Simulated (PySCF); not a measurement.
These 2 structures share the formula C5H9NO2. Theory: PySCF 2.14.0, PBE0-D3(BJ)/def2-SVP geometry optimisation, gas phase. Energies are electronic, without zero-point or thermal terms, for one conformer each. No frequencies were run at this level. Point groups hold within 0.08 Å.

Task: Rank from lowest to highest electronic energy at this level (kJ/mol).
A. `[O:1]=[N+:2]([O-:3])[CH:4]1[CH2:5][CH2:6][CH2:7][CH2:8]1` with O1–N2–C4–C5 73°, N2–C4–C5–C6 -94°, C4–C5–C6–C7 -39°, C5–C6–C7–C8 39°, C6–C7–C8–C4 -23°
B. `[CH3:1][O:2][CH2:3][C@@H:4]([C:5]#[N:6])[O:7][CH3:8]` with C1–O2–C3–C4 -173°, O2–C3–C4–C5 63°, C3–C4–O7–C8 172°

Result: B (0.0), A (20.0).

As drawn, the higher has an N–O linkage, which the lower lacks.

| SMILES | E (Eh) | E rel (kJ/mol) | dipole (D) | point group | A, B, C (MHz) |
| --- | --- | --- | --- | --- | --- |
| COC[C@@H](C#N)OC | -400.34389 | 0.0 | 3.51 | C1 | 3409, 1230, 952.7 |
| O=[N+]([O-])C1CCCC1 | -400.33626 | 20.0 | 3.71 | C1 | 4057, 1553, 1501 |

Task: As an exercise, what shares would exp(−E/RT) give at 2000 K from these electronic energies alone (no entropy, no degeneracies)?

Result: RT = 16.629 kJ/mol: COC[C@@H](C#N)OC 76.9 %, O=[N+]([O-])C1CCCC1 23.1 %.

Timing: of two timed runs behind this (PBE0-D3(BJ)/def2-SVP geometry optimisation; inputs of 17 atoms), the shorter took 81 s of wall time and the longer 2.7 min, on one thread of Arm Neoverse V1 (where recorded). Some hosts were shared, so the times are rough.
